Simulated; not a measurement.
Spin polarisation of the 5f3 shell in U3+. Start: [Rn] 5f(up 1.5, down 1.5); electrons of 5f are moved from spin down to spin up, other shells keep equal spins. Method: scalar-relativistic Kohn-Sham, PBEsol, spin-polarised, spherical densities, point nucleus; computed with a radial shooting solver on a logarithmic mesh with Libxc functionals.

moment (Bohr magnetons)  E - E(0) (eV)  e(5f up) (eV)  e(5f down) (eV)  6p down minus up (eV)  6s down minus up (eV)  5d down minus up (eV)
0                                0.000        -25.751          -25.751                  0.000                  0.000                  0.000
0.75                            -0.077        -25.950          -25.537                  0.340                  0.426                  0.386
1.5                             -0.310        -26.134          -25.308                  0.681                  0.852                  0.772
2.25                            -0.697        -26.303          -25.063                  1.024                  1.280                  1.158
3                               -1.241        -26.458          -24.802                  1.369                  1.710                  1.544

At moment 3 the spin-polarisation energy is -1.241 eV and the 5f exchange splitting 1.656 eV, that is 0.552 eV per Bohr magneton; E = -I m^2/4 would give I = 0.551 eV.

Time and hardware: 5 timed runs behind this took 0.36 s of wall time each, on one thread (processor not recorded).
